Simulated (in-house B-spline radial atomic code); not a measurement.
Ionisation energies with and without relativity, with size and susceptibility from the Dirac run. Dirac energy differences include first-order Breit, QED and recoil terms. NIST's values go from ground level to ground level; the uncertainty of those that are theory runs from under 0.1 % in few-electron ions to several per cent in heavy many-electron ones. Computed with an all-electron radial atomic-structure program (B-spline basis): non-relativistic Hartree-Fock and Dirac-Hartree-Fock, averages of the configuration (point nuclei without relativity, finite nuclei with it).

For ions that NIST doesn't list, the configuration is carried over from the isoelectronic series.

```csv
ion,configuration,configuration after,ionisation non-relativistic (eV),ionisation Dirac Breit and QED (eV),tabulated value (eV),radius at density 0.001 (bohr),diamagnetic susceptibility (10⁻⁶ cm³/mol)
Zn6+,[Ar] 3d6,[Ar] 3d5,138.93,138.25,133.9,2.082,-6.4528
Cd6+,[Kr] 4d6,[Kr] 4d5,108.60,107.58,105,2.569,-14.421
Hg6+,[Xe] 4f14 5d6,[Xe] 4f14 5d5,98.43,96.47,93,2.788,-22.121
Cn6+,[Rn] 5f14 6d5 7s1,[Rn] 5f14 6d5,63.39,77.39,-,3.215,-34.646
```

Time and hardware: 16 timed runs behind this needed 0.07 to 1.9 s of wall time each (median 0.67 s), on one thread (processor not recorded).
